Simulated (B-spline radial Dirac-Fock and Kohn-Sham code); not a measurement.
# Subshell cross sections of Hs⁷⁺, photon energy Cu Kα (8047.8 eV)

System: Hs⁷⁺, 1s2 2s2 2p6 3s2 3p6 3d10 4s2 4p6 4d10 4f14 5s2 5p6 5d10 5f14 6s2 6p6 6d1 (predicted ground configuration).

These are calculated numbers from a radial atomic solver; the model is independent-particle photoionisation in a Dirac-Hartree-Slater potential with a Latter tail, all multipoles, thresholds from Dirac-Fock ΔSCF. The asymmetry parameter β is from the dipole term alone. Kinetic energies are from the vacuum level. Open shells are spread statistically over j, without multiplet splitting.

| subshell | electrons | binding (eV) | kinetic (eV) | σ (kb) | β |
| --- | --- | --- | --- | --- | --- |
| 3p3/2 | 4 | 6799.5 | 1248.3 | 33.2 | 1.00 |
| 3d3/2 | 4 | 6053.5 | 1994.3 | 45.8 | 0.91 |
| 3d5/2 | 6 | 5680.9 | 2366.9 | 58.6 | 1.15 |
| 4s | 2 | 2732.1 | 5315.7 | 2.85 | 1.42 |
| 4p1/2 | 2 | 2497.7 | 5550.1 | 3.71 | 1.63 |
| 4p3/2 | 4 | 1902.8 | 6145.0 | 9.63 | 1.57 |
| 4d3/2 | 4 | 1540.7 | 6507.1 | 9.35 | 1.39 |
| 4d5/2 | 6 | 1440.7 | 6607.1 | 12.0 | 1.37 |
| 4f5/2 | 6 | 963.7 | 7084.1 | 3.67 | 1.03 |
| 4f7/2 | 8 | 935.5 | 7112.3 | 4.37 | 0.98 |
| 5s | 2 | 761.3 | 7286.5 | 0.910 | 1.47 |
| 5p1/2 | 2 | 658.2 | 7389.6 | 1.13 | 1.70 |
| 5p3/2 | 4 | 496.1 | 7551.7 | 2.66 | 1.64 |
| 5d3/2 | 4 | 344.7 | 7703.1 | 2.18 | 1.45 |
| 5d5/2 | 6 | 320.9 | 7726.9 | 2.75 | 1.39 |
| 5f5/2 | 6 | 143.0 | 7904.8 | 0.647 | 1.03 |
| 5f7/2 | 8 | 138.6 | 7909.2 | 0.759 | 0.97 |
| 6s | 2 | 205.8 | 7842.0 | 0.221 | 1.48 |
| 6p1/2 | 2 | 167.6 | 7880.2 | 0.247 | 1.72 |
| 6p3/2 | 4 | 133.0 | 7914.8 | 0.537 | 1.66 |
| 6d3/2 | 0.4 | 90.81 | 7957.0 | 0.0339 | 1.46 |
| 6d5/2 | 0.6 | 87.95 | 7959.9 | 0.0429 | 1.39 |

Branching ratios of the spin-orbit partners (statistical value in brackets): 3d 1.28 (1.50), 4p 2.60 (2.00), 4d 1.28 (1.50), 4f 1.19 (1.33), 5p 2.36 (2.00), 5d 1.26 (1.50), 5f 1.17 (1.33), 6p 2.18 (2.00), 6d 1.27 (1.50).
